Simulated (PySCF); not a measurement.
# Correlation energy of Ti+ (titanium, charge +1)

[Ar] 3d3, high-spin 4F determinant (an excited configuration). Computed with PySCF 2.14 in def2-TZVPPD (6s6p4d2f1g, 67 functions), with the non-relativistic Hamiltonian (point nucleus). Frozen: [Ne]; 11 electrons correlated.

```csv
level,correlation energy (mhartree)
CCSD,-287.98
(T),-6.22
CCSD(T),-294.20
```

Diagnostics: T1 = 0.0085, D1 = 0.0212, largest double amplitude 0.026.

Cost of the coupled-cluster step: about 7 core-seconds, for 11 correlated electrons.

Iterations:

```
CC2 = 0
CCSD nocc = (np.int64(7), np.int64(4)), nmo = (62, 62)
frozen orbitals [[0, 1, 2, 3, 4], [0, 1, 2, 3, 4]]
max_cycle = 100
direct = 0
conv_tol = 1e-08
conv_tol_normt = 1e-06
diis_space = 8
diis_start_cycle = 0
Init t2, MP2 energy = -0.269179023698656
Init E_corr(UCCSD) = -0.269179023703626
cycle = 1  E_corr(UCCSD) = -0.282919652999583  dE = -0.0137406293  norm(t1,t2) = 0.0409391
cycle = 2  E_corr(UCCSD) = -0.287001991977098  dE = -0.00408233898  norm(t1,t2) = 0.00941476
cycle = 3  E_corr(UCCSD) = -0.287651444145276  dE = -0.000649452168  norm(t1,t2) = 0.00505874
cycle = 4  E_corr(UCCSD) = -0.288052062849901  dE = -0.000400618705  norm(t1,t2) = 0.00182584
cycle = 5  E_corr(UCCSD) = -0.28797623632696  dE = 7.58265229e-05  norm(t1,t2) = 0.000619026
cycle = 6  E_corr(UCCSD) = -0.287971071455648  dE = 5.16487131e-06  norm(t1,t2) = 0.000140349
cycle = 7  E_corr(UCCSD) = -0.287977579118796  dE = -6.50766315e-06  norm(t1,t2) = 6.28036e-05
cycle = 8  E_corr(UCCSD) = -0.287976921251447  dE = 6.5786735e-07  norm(t1,t2) = 1.55054e-05
cycle = 9  E_corr(UCCSD) = -0.287976938497148  dE = -1.7245701e-08  norm(t1,t2) = 2.10208e-06
cycle = 10  E_corr(UCCSD) = -0.287976965745604  dE = -2.7248457e-08  norm(t1,t2) = 6.01563e-07
cycle = 11  E_corr(UCCSD) = -0.287976982137828  dE = -1.63922235e-08  norm(t1,t2) = 1.70992e-07
cycle = 12  E_corr(UCCSD) = -0.287976980948394  dE = 1.18943355e-09  norm(t1,t2) = 3.83686e-08
UCCSD converged
E(UCCSD) = -848.4646219160401  E_corr = -0.2879769809483945
UCCSD(T) correction = -0.00622116864652711
```

This basis was not built for core-valence correlation, so the inner-shell part is incomplete.
